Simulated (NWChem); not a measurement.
Species: C$_{2}$H$_{4}$AlF$_{2}$N; SMILES of its parts C(#N)C.[AlH]([F])[F]

```xyz
10

Al     0.0081     1.4401     0.3792
H      0.0059     1.5676     1.9563
F      1.4208     1.7952    -0.4353
F     -1.3992     1.8054    -0.4402
C     -0.0059    -3.1693    -0.3121
C     -0.0020    -1.7312    -0.0905
N      0.0012    -0.5916     0.0843
H     -0.9451    -3.4667    -0.7887
H      0.0940    -3.6919     0.6442
H      0.8303    -3.4447    -0.9621
```
Atoms are numbered in this order, from 1.

Program: NWChem. Pople sets run with spherical d functions. All runs use the structure optimised with B3LYP/6-31G* (spherical d). B3LYP is NWChem's, with the RPA form of VWN correlation. Atomic charges in e: unrestrained fits to the electrostatic potential beside Mulliken populations; buried atoms are poorly determined by the fit.

For level Hartree-Fock/6-31G*:

| Item | Value |
|---|---|
| ESP Al1 | 1.16 |
| Mulliken Al1 | 1.29 |
| Mulliken F3 | -0.63 |
| Mulliken F4 | -0.63 |
| Mulliken C5 | -0.56 |
| Mulliken C6 | 0.44 |

Task: What are these values for level B3LYP/def2-SVP?

Result: 
- ESP Al1 = 1.03
- Mulliken Al1 = 0.87
- Mulliken F3 = -0.43
- Mulliken F4 = -0.43
- Mulliken C5 = 0.08
- Mulliken C6 = -0.18
